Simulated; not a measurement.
A set of 12 reactions (substitution), with CCSD(T)/CBS values in kJ/mol:

```tsv
reaction	ΔE
`[CH3][GaH][CH2]S` + `OC(S)S` → `CSC(O)S` + `S[CH2][GaH2]`	39.9
`O=CC=O` + `O=CO` → `O=COC=O` + `C=O`	21.9
`CC(C)F` + CH₃NH₂ → `CNC(C)F` + CH₄	-17.1
`CSBCl` + `[NH2][GeH2][OH]` → `C[NH][GeH2][OH]` + `SBCl`	27.1
`OBCS[SiH3]` + CH₃NH₂ → `CNCS[SiH3]` + `BO`	59.4
`C#C[SiH](C)Cl` + H₂Te → `C#C[TeH]` + `C[SiH2]Cl`	64.9
`CCCCC(C)(C)C` + `C[N](C)[Hf]([OH])([Cl])[N](C)C` → `CC[O][Hf]([Cl])([N](C)C)[N](C)C` + `CCC(C)(C)C`	33.6
`CO[SiH2]S[SiH2]Cl` + `C=COCO` → `C=COCOC` + `O[SiH2]S[SiH2]Cl`	-21.0
`C[SiH](N)CN` + `Sc1ccccc1` → `CSc1ccccc1` + `NC[SiH2]N`	48.4
`C=C(C)O` + NH₃ → `C=C(N)O` + CH₄	6.7
`O=[C](O)[GeH3]` + `CBO` → `CBOC(=O)O` + GeH₄	9.8
`NC[SiH2][NH][AlH2]` + H₂Te → `NC[TeH]` + `[AlH2][NH][SiH3]`	24.1
```

Isolated molecules relaxed with PBE0-D4/def2-TZVP; ΔE leaves out vibrations. CBS: MP2 limit from def2 TZ/QZ plus the TZ coupled-cluster correction, frozen cores. This one scheme is used for every species. DFT in def2-TZVPP. B3LYP here is the variant with VWN-RPA as its local correlation; programs differ in this. Elements past krypton have def2 core potentials. For Ga, Ge, Hf, Te outer-core shells are correlated without core-valence functions, which leaves a few kJ/mol of doubt a bond. Scalar relativity is left out up to krypton. Each species was taken in one conformer, which may not be the lowest. Close contacts that the SMILES don't draw, and that count in the energies: S···Ga 2.67 Å in `[CH3][GaH][CH2]S`; Ga···S 2.62 Å in `S[CH2][GaH2]`.

Task: Give the mean, mean absolute and largest difference (level minus CCSD(T)/CBS, kJ/mol) for: PBE-D4, PBE0-D4, ωB97X-V, B2PLYP, PBE, r2SCAN, PBE0, B3LYP, HF/def2-TZVPP, MP2/def2-TZVPP, CCSD(T)/def2-TZVPP, MP2/def2-QZVPP, SCS-MP2/def2-QZVPP, MP2/CBS(def2). (An estimate is asked.)

Result: Computed: 
```
             level  mean  mean absolute  largest
            PBE-D4  -3.3            3.9    -10.7
           PBE0-D4  -2.2            3.7    -10.5
           ωB97X-V  -3.1            4.5    -10.9
            B2PLYP  -2.4            2.6     -7.6
               PBE  -3.0            3.4    -11.3
            r2SCAN  -3.0            4.8    -13.0
              PBE0  -2.0            2.9    -11.1
             B3LYP  -3.1            3.2    -11.0
     HF/def2-TZVPP  -4.3            6.8    -31.0
    MP2/def2-TZVPP  -0.9            1.4     -3.6
CCSD(T)/def2-TZVPP  -1.1            2.2     -5.4
    MP2/def2-QZVPP  -0.3            1.7     -3.0
SCS-MP2/def2-QZVPP  -1.3            1.4     -3.4
     MP2/CBS(def2)   0.2            2.0      4.9
```

The largest T1 diagnostic in the set is 0.017, for `O=COC=O` (customary mark 0.02).

CCSD(T)/CBS is a level of theory with its own doubt, and the functionals carry their triple-zeta basis error, so these figures describe this set and don't rank the functionals.

Wall times of runs on species here (3 to 28 atoms): PBE-D4/def2-TZVPP single point (45 runs), 0.3 to 10 s each on 2 to 11 threads, plus one NVIDIA H100 GPU for 8 of the runs; wB97X-V/def2-TZVPP single point (45 runs), 0.75 to 14 s each on 2 to 11 threads, plus one NVIDIA H100 GPU for 8 of the runs; CCSD(T)/def2-QZVPP single point (9 runs), 3 s to 8 min each on 2 to 4 threads; PBE0-D4/def2-TZVP vibrational analysis (28 runs), 1.5 s to 5.4 min each on 2 to 4 threads, plus one NVIDIA H100 GPU for one of the runs. They ran on various AMD EPYC, Arm Neoverse and Intel Xeon processors (where recorded). Some hosts and some GPUs were shared, and the program was a development build.
